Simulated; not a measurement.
The numbers below are computed, except where a source is named.
Species: Fm2+. Configuration: [Rn] 5f12. Level of theory: Dirac Kohn-Sham, PBE, spin-unpolarised, spherical densities, point nucleus; open shells are shared between the two j in proportion to 2j + 1 (a radial shooting solver on a logarithmic mesh with Libxc functionals).

Unscreened Slater integrals over Kohn-Sham orbitals (eV). Large and small components are both included.

\begin{tabular}{lr}
integral & value \\ \hline
F0(5f7/2,5f7/2) & 22.045 \\
F2(5f7/2,5f7/2) & 10.746 \\
F4(5f7/2,5f7/2) & 6.9639 \\
F6(5f7/2,5f7/2) & 5.0965 \\
F0(5f7/2,5f5/2) & 22.436 \\
F2(5f7/2,5f5/2) & 10.956 \\
F4(5f7/2,5f5/2) & 7.1085 \\
G2(5f7/2,5f5/2) & 10.937 \\
G4(5f7/2,5f5/2) & 7.0987 \\
G6(5f7/2,5f5/2) & 5.1987 \\
F0(5f7/2,6p3/2) & 16.752 \\
F2(5f7/2,6p3/2) & 7.0625 \\
G2(5f7/2,6p3/2) & 4.4828 \\
G4(5f7/2,6p3/2) & 3.2962 \\
F0(5f7/2,6p1/2) & 19.042 \\
G4(5f7/2,6p1/2) & 4.6954 \\
F0(5f5/2,5f5/2) & 22.845 \\
F2(5f5/2,5f5/2) & 11.189 \\
F4(5f5/2,5f5/2) & 7.2703 \\
F0(5f5/2,6p3/2) & 16.910 \\
F2(5f5/2,6p3/2) & 6.9859 \\
G2(5f5/2,6p3/2) & 4.2558 \\
G4(5f5/2,6p3/2) & 3.1568 \\
F0(5f5/2,6p1/2) & 19.275 \\
G2(5f5/2,6p1/2) & 6.3487 \\
F0(6p3/2,6p3/2) & 14.630 \\
F2(6p3/2,6p3/2) & 7.9705 \\
F0(6p3/2,6p1/2) & 15.823 \\
G2(6p3/2,6p1/2) & 7.8504 \\
F0(6p1/2,6p1/2) & 17.510 \\
\end{tabular}

Cost: the run behind this needed 0.24 s on one thread (processor not recorded).
